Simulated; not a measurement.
Reactions of CH$_{3}$ClSSi, SMILES `Cl[SiH]1CS1`.

Isolated molecules relaxed with PBE0-D4/def2-TZVP; ΔE leaves out vibrations. CCSD(T)/CBS adds triple-zeta CCSD(T) − MP2 to the extrapolated MP2 energy (def2 sets, frozen cores). This one scheme is used for every species, atoms too. DFT in def2-TZVPP. B3LYP here is the variant with VWN-RPA as its local correlation; programs differ in this. No spin–orbit coupling; open shells (•) take unrestricted orbitals. Spin–orbit coupling would lower the free atoms: a little for C, Cl, S, Si. def2 core potentials past Kr. For I, Se outer-core shells are correlated without core-valence functions, so the limit isn't a true one: a few kJ/mol of doubt a bond, and 10 to 20 or more in all where bonds break to atoms. Scalar relativity is left out up to krypton. One conformer a species, not always the lowest.

```csv
reaction,B2PLYP (kJ/mol),B3LYP-D4 (kJ/mol),CCSD(T)/CBS(def2) (kJ/mol)
`Cl[SiH]1CS1` + SiH₄ → `[SiH3][SiH]1CS1` + HCl,94,89,88
`Cl[SiH]1CS1` → C• + Cl• + 3 H• + S• + Si•,2354,2375,2400
`Cl[SiH]1CS1` + NH₃ → `N[SiH]1CS1` + HCl,36,36,36
`Cl[SiH]1CS1` + H₂ → `C1[SiH2]S1` + HCl,74,77,77
`Cl[SiH]1CS1` + H–F → `F[SiH]1CS1` + HCl,-42,-39,-34
`Cl[SiH]1CS1` + HI → `I[SiH]1CS1` + HCl,12,11,5
`Cl[SiH]1CS1` + H₂Se → `[SeH][SiH]1CS1` + HCl,32,30,26
```

Largest T1 diagnostic: 0.013, for `[SiH3][SiH]1CS1`.

Wall times of runs on species here (2 to 10 atoms): PBE0-D4/def2-TZVPP single point (14 runs), 0.05 to 8.5 s each; CCSD(T)/def2-TZVPP single point (14 runs), 0.1 s to 4.4 min each. They ran on 2 to 4 threads of various AMD EPYC, Arm Neoverse and Intel Xeon processors (where recorded). Some hosts were shared, so the times are rough. The program was a development build.
